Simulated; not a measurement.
Question: Charge is removed step by step from the 7s1/2 level of Pu+, starting from [Rn] 5f6 7s1. Calculated with a radial shooting solver on a logarithmic mesh with Libxc functionals: Dirac Kohn-Sham, PBE, spin-unpolarised, spherical densities, finite nucleus; open shells are shared between the two j in proportion to 2j + 1; Fermi nuclear charge, rms radius 5.8948 fm. At the starting occupation the eigenvalue is -8.925 eV. Estimate the energy to remove one whole electron from this level, the eigenvalue at the end, and how far E(n) bends from a straight line.

Answer: Delta-SCF 11.714 eV; final eigenvalue -14.570 eV; the deviation from the straight line is -0.709 eV at 0.5 electron removed, the largest on the grid computed. Slater's transition state (half an electron removed) gives 11.691 eV. Integrating minus the eigenvalue over the occupation (Janak's theorem) gives 11.714 eV. The mean slope of the eigenvalue, de/dn, is 5.65 eV per electron. Ionisation energy of Pu+ in the NIST Atomic Spectra Database: 11.5 eV (semi-empirical).

Beside tabulated values, note that spin-unpolarised runs miss the spin-polarisation part of the exchange energy of open shells.

Cost: 9 timed runs behind this took 0.25 to 0.27 s of wall time each (median 0.27 s), on one thread (processor not recorded).
